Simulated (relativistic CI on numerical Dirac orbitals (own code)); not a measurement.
Radial parameters of Rg XC

Computed by Dirac-Coulomb-Breit CI, KLI orbitals optimised for each configuration, QED by a radiative potential, unscaled Slater integrals (own radial code, finite nucleus).

Slater integrals F^k, G^k are unscaled and averaged over j, outside the closed core [Ne]; ζ comes from projecting the Hamiltonian with its Breit term on Σ l·s of the shell.

- 3s²3p⁶3d⁴: F^2(3d,3d) = 993790, F^4(3d,3d) = 641770, ζ(3d) = 1.5627e+06 cm⁻¹; <r>(3d) = 0.1026, <r^2>(3d) = 0.01219 (bohr units).
- 3s²3p⁵3d⁵: ζ(3p) = 1.4532e+07, F^2(3d,3d) = 993240, F^4(3d,3d) = 641400, F^2(3p,3d) = 871390, G^1(3p,3d) = 930750, G^3(3p,3d) = 616340, ζ(3d) = 1.5564e+06 cm⁻¹; <r>(3p) = 0.1103, <r^2>(3p) = 0.01433, <r>(3d) = 0.1026, <r^2>(3d) = 0.0122 (bohr units).
- 3s²3p⁴3d⁶: F^2(3p,3p) = 847530, ζ(3p) = 1.4535e+07, F^2(3d,3d) = 992660, F^4(3d,3d) = 641000, F^2(3p,3d) = 871170, G^1(3p,3d) = 930850, G^3(3p,3d) = 616300, ζ(3d) = 1.5501e+06 cm⁻¹; <r>(3p) = 0.1103, <r^2>(3p) = 0.01434, <r>(3d) = 0.1027, <r^2>(3d) = 0.01221 (bohr units).

Problem. Give the Racah parameters of the d shell in 3s²3p⁶3d⁴.

Solution. B = F²/49 − 5F⁴/441 = 13005 cm⁻¹ and C = 35F⁴/441 = 50934 cm⁻¹.

Averages of the first 10 configurations, taken without configuration mixing, which lowers the lowest level and can move excited configurations by several eV; other configurations of the list can lie among them:

```
Configuration  Parity  States  Average energy above the lowest level (eV)
    3s²3p⁶3d⁴    even     210                                      1174.6
    3s²3p⁵3d⁵     odd    1512                                      2908.4
    3s²3p⁴3d⁶    even    3150                                      4656.5
     3s3p⁶3d⁵    even     504                                      5149.3
       3p⁶3d⁶    even     210                                      9144.0
     3s3p⁵3d⁶     odd    2520                                      6880.3
  3s²3p⁶3d³4s    even     240                                      5742.9
  3s²3p⁶3d³4p     odd     720                                      6606.7
  3s²3p⁶3d³4d    even    1200                                      7294.0
  3s²3p⁵3d⁴4s     odd    2520                                      7462.5
```

Run time: the run behind this took 2.1 s on one thread (processor not recorded).
